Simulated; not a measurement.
Values are calculated unless marked as measured or tabulated.
These are the eigenvalues of the occupied orbitals of an atom or ion with whole-number occupations (hartree). Level of theory: scalar-relativistic Kohn-Sham, LDA (Slater exchange, Perdew-Wang correlation), spin-polarised, spherical densities, point nucleus (a radial shooting solver on a logarithmic mesh with Libxc functionals).

1s up: -7881.883
1s down: -7881.883
2s up: -1636.561
2s down: -1636.560
2p up: -1179.495
2p down: -1179.494
3s up: -442.2717
3s down: -442.2713
3p up: -321.3575
3p down: -321.3570
3d up: -256.5837
3d down: -256.5834
4s up: -128.9211
4s down: -128.9206
4p up: -90.02138
4p down: -90.02083
4d up: -65.43923
4d down: -65.43867
4f up: -43.29967
4f down: -43.29913
5s up: -34.98988
5s down: -34.98895
5p up: -21.92486
5p down: -21.92390
5d up: -12.83423
5d down: -12.83305
6s up: -7.16029
6s down: -7.15796
5f up: -4.61489
5f down: -4.61335
6p up: -3.47040
6p down: -3.46760
6d up: -0.97403
6d down: -0.96529
7s up: -0.82682
7s down: -0.80401
7p up: -0.21165
7p down: -0.17919

Which element is it, and in what charge state? The configuration may be excited. Open shells, if any, are filled with parallel spins first.

Answer. Z = 116, livermorium, charge 0: Lv in [Rn] 5f14 6d10 7s2 7p4. The list shows which subshells hold electrons but not how many an open one holds; the 1s level, -7881.9 hartree, gives Z - s = 125.6 by -(Z - s)^2/2, which with screening and relativity narrows Z to a few neighbours, and the depths of the outer levels then fix element, charge and occupations together.

Run time: the run behind this took 0.57 s (wall time) on one thread (processor not recorded).
